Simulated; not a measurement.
Input:

Input:
```yaml
crystal:
  periodic: [false, false, false]
  atoms:
    - {symbol: Ge, position_ang: [-0.00117794, -0.00066181, 0.04572453]}
    - {symbol: H, position_ang: [-0.00593603, -1.32670919, -0.75158690]}
    - {symbol: H, position_ang: [0.04363002, 1.34788725, -0.71159804]}
basis:
  gaussian:
    orbitals: def2-TZVPD
hamiltonian:
  xc: {name: r2SCAN0}
magnetization: {spin_polarized: true, initial_magnetization: 2}
output: {forces: true}
```

Task: Predict the final energy.

Result: -2078.07999 Eh (r2SCAN0/def2-TZVPD). The basis has 72 functions.

This is an excited triplet: at this geometry the singlet lies 0.53 eV lower at CCSD(T)/CBS(aug-cc-pVTZ,aug-cc-pVQZ).
